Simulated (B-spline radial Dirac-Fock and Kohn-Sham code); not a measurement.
## Scattering functions of U⁶⁰⁺

System: U⁶⁰⁺ in the configuration [Ar] 3d10 4s2 4p2.

The computed values come from a B-spline atomic structure program: configuration-average Dirac-Fock orbitals. f₀ is the Fourier transform of the spherical electron density, S the Waller-Hartree incoherent function, and s = sin θ/λ.

```
s (Å⁻¹)      f₀       S
      0  32.000   0.000
   0.05  31.985   0.016
    0.1  31.939   0.065
   0.15  31.864   0.146
    0.2  31.758   0.258
   0.25  31.624   0.399
    0.3  31.461   0.570
   0.35  31.271   0.767
    0.4  31.054   0.989
   0.45  30.812   1.234
    0.5  30.545   1.499
    0.6  29.946   2.084
    0.7  29.266   2.723
    0.8  28.519   3.400
    0.9  27.717   4.099
      1  26.874   4.806
    1.1  26.001   5.511
    1.2  25.110   6.206
    1.4  23.316   7.546
    1.6  21.559   8.809
    1.8  19.885   9.995
      2  18.321  11.113
    2.5  14.929  13.641
      3  12.205  15.828
    3.5  10.034  17.729
      4   8.352  19.404
      5   6.217  22.184
      6   5.152  24.276
```

f₀ starts at the number of electrons, 32, and has fallen to half at s ≈ 2.34 Å⁻¹. The sum of ⟨r²⟩ over the electrons is 0.8257 bohr².
